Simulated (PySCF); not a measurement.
BiCl2 (SMILES [Cl][Bi+][Cl]), charge +1, singlet, geometry from GFN2-xTB (such geometries of metal compounds can be far from the true shape) (core potentials on Bi).

PySCF was given this input:
```python
from pyscf import gto, scf

mol = gto.Mole()
mol.atom = '''
    Bi    0.310976   -0.028722    0.362210
    Cl    0.558682    0.400373   -1.989456
    Cl   -2.076977   -0.260142    0.221021
'''
mol.basis = 'def2-sv(p)'
mol.ecp = {'Bi': 'def2-sv(p)'}
mol.charge = 1
mol.spin = 0
mol.verbose = 4
mol.symmetry = True
mol.build()

mf = scf.RHF(mol)
mf.kernel()
mf.analyze()
```

Question: What does this run give for the number of basis functions, HOMO-LUMO gap, total energy, HOMO energy?

Answer: 
The number of basis functions is 62. The HOMO-LUMO gap is 9.92 eV and the total energy comes out as -30804.4061 eV. The HOMO energy is -17.39 eV.
